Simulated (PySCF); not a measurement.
Species: C3H11NSi2.
SMILES with atom numbers: `[NH2:1][CH2:2][SiH:3]1[CH2:4][SiH2:5][CH2:6]1` (hydrogens: H7, H8 on N1; H9, H10 on C2; H11 on Si3; H12, H13 on C4; H14, H15 on Si5; H16, H17 on C6)

The same species was optimised twice, with GFN2-xTB and with PBE0-D3(BJ)/def2-SVP (PySCF), and the same property calculations (PySCF, gas phase) were run on both structures.

```tsv
coordinate	GFN2-xTB	PBE0-D3(BJ)/def2-SVP	change
C2–Si3 (Å)	1.907	1.891	-0.016
C4–Si5 (Å)	1.917	1.902	-0.015
Si3–C6 (Å)	1.922	1.908	-0.014
Si3–C4 (Å)	1.916	1.903	-0.013
Si5–C6 (Å)	1.920	1.908	-0.012
N1–C2 (Å)	1.457	1.456	-0.001
Si3–C6–Si5 (°)	91.7	87.4	-4.3
Si3–C4–Si5 (°)	92.0	87.7	-4.3
C4–Si5–C6 (°)	88.0	91.9	+3.9
C4–Si3–C6 (°)	87.9	91.9	+4.0
C2–Si3–C4 (°)	112.9	109.9	-3.0
C2–Si3–C6 (°)	113.2	111.3	-1.9
N1–C2–Si3 (°)	109.4	107.7	-1.7
N1–C2–Si3–C4 (°)	-44	-54	-10
```

Rotational constants: A = 3570, B = 1544, C = 1453 MHz (GFN2-xTB) against A = 3409, B = 1693, C = 1582 MHz (PBE0-D3(BJ)/def2-SVP).

On the GFN2-xTB structure: lowest singlet, TDDFT (eV) 5.74 [B3LYP/def2-SVPD]; isotropic polarisability (au) 96.5 [B3LYP/def2-SVPD]; HOMO (eV) -6.66 [B3LYP/def2-SVPD]; LUMO (eV) -0.08 [B3LYP/def2-SVPD]; dipole (D) 1.43 [B3LYP/def2-SVPD]; HOMO (eV) -6.75 [PBE0/pcSseg-1]; LUMO (eV) 0.33 [PBE0/pcSseg-1]; dipole (D) 1.54 [PBE0/pcSseg-1]; GIAO shielding of N1 (ppm) 246.6 [PBE0/pcSseg-1]; GIAO shielding of C2 (ppm) 152.6 [PBE0/pcSseg-1]; GIAO shielding of Si3 (ppm) 351.3 [PBE0/pcSseg-1]; GIAO shielding of C4/C6 (mean) (ppm) 191.1 [PBE0/pcSseg-1]; GIAO shielding of Si5 (ppm) 386.4 [PBE0/pcSseg-1].

Problem. What do these properties become on the PBE0-D3(BJ)/def2-SVP structure?

Solution. 
| property | level | on GFN2-xTB | on PBE0-D3(BJ)/def2-SVP | change |
| --- | --- | --- | --- | --- |
| lowest singlet, TDDFT (eV) | B3LYP/def2-SVPD | 5.74 | 5.77 | +0.03 |
| isotropic polarisability (au) | B3LYP/def2-SVPD | 96.5 | 97.0 | +0.5 |
| HOMO (eV) | B3LYP/def2-SVPD | -6.66 | -6.68 | -0.02 |
| LUMO (eV) | B3LYP/def2-SVPD | -0.08 | 0.04 | +0.12 |
| dipole (D) | B3LYP/def2-SVPD | 1.43 | 1.71 | +0.28 |
| energy, GFN2-xTB geometry as zero (kcal/mol) | B3LYP/def2-SVPD | 0.0 | -2.1 | -2.1 |
| HOMO (eV) | PBE0/pcSseg-1 | -6.75 | -6.80 | -0.05 |
| LUMO (eV) | PBE0/pcSseg-1 | 0.33 | 0.54 | +0.21 |
| dipole (D) | PBE0/pcSseg-1 | 1.54 | 1.83 | +0.29 |
| energy, GFN2-xTB geometry as zero (kcal/mol) | PBE0/pcSseg-1 | 0.0 | -2.9 | -2.9 |
| GIAO shielding of N1 (ppm) | PBE0/pcSseg-1 | 246.6 | 246.4 | -0.2 |
| GIAO shielding of C2 (ppm) | PBE0/pcSseg-1 | 152.6 | 152.6 | 0.0 |
| GIAO shielding of Si3 (ppm) | PBE0/pcSseg-1 | 351.3 | 353.2 | +1.9 |
| GIAO shielding of C4/C6 (mean) (ppm) | PBE0/pcSseg-1 | 191.1 | 192.7 | +1.6 |
| GIAO shielding of Si5 (ppm) | PBE0/pcSseg-1 | 386.4 | 384.1 | -2.3 |

The heavy atoms differ by 0.113 Å rms after alignment. Among bonds between heavy atoms C2–Si3 and C4–Si5 change most and about equally (-0.016 to -0.015 Å). Changes are differences of the printed values. Neither structure is proved a minimum here.

Shape of the structure used: `[NH2:1][CH2:2][SiH:3]1[CH2:4][SiH2:5][CH2:6]1`: N1–C2–Si3–C4 -54°, H–N1–C2–Si3 170°, H–N1–C2–Si3 -72°.

Wall times with 17 atoms in the input: PBE0/pcSseg-1 NMR shielding (2 runs), 34 to 67 s each; TDDFT B3LYP/def2-SVPD (2 runs), 25 s to 4.2 min each; PBE0-D3(BJ)/def2-SVP geometry optimisation, 2.3 min. They ran on one thread of various AMD EPYC, Arm Neoverse and Intel Xeon processors. Each time covers all that its run computed. The hosts were shared, so the times are rough.
